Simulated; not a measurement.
Species: CH7BN2O (charge 0, singlet). SMILES: COB(N)N

Atoms: C1, O2, B3, N4, N5, H6, H7, H8, H9, H10, H11, H12. Bonds: C1-O2, C1-H6, C1-H7, C1-H8, O2-B3, B3-N4, B3-N5, N4-H9, N4-H10, N5-H11, N5-H12.

Optimised bond lengths (Å) and angles (degrees) at several levels: HF/def2-TZVP with the program; SVWN5/def2-TZVP with the program; PBE/def2-TZVP with the program; PBE0/def2-TZVP with the program; wB97X-V/def2-TZVP with the program.

```tsv
coordinate	HF/def2-TZVP	SVWN5/def2-TZVP	PBE/def2-TZVP	PBE0/def2-TZVP	wB97X-V/def2-TZVP
C1-O2	1.391	1.392	1.415	1.400	[?]
C1-H6	1.087	1.109	1.105	1.097	[?]
C1-H7	1.081	1.101	1.099	1.091	[?]
O2-B3	1.369	1.378	1.394	1.381	[?]
B3-N4	1.421	1.415	1.429	1.420	[?]
B3-N5	1.416	1.411	1.426	1.417	[?]
N4-H9	0.990	1.013	1.011	1.003	[?]
N4-H10	0.989	1.014	1.011	1.002	[?]
O2-C1-H6	111.7	112.0	111.9	111.9	[?]
O2-C1-H7	108.2	108.7	107.9	108.2	[?]
```

Fill in the missing entries.


- C1-O2, wB97X-V/def2-TZVP: 1.409
- C1-H6, wB97X-V/def2-TZVP: 1.098
- C1-H7, wB97X-V/def2-TZVP: 1.092
- O2-B3, wB97X-V/def2-TZVP: 1.386
- B3-N4, wB97X-V/def2-TZVP: 1.427
- B3-N5, wB97X-V/def2-TZVP: 1.422
- N4-H9, wB97X-V/def2-TZVP: 1.004
- N4-H10, wB97X-V/def2-TZVP: 1.004
- O2-C1-H6, wB97X-V/def2-TZVP: 111.6
- O2-C1-H7, wB97X-V/def2-TZVP: 108.0
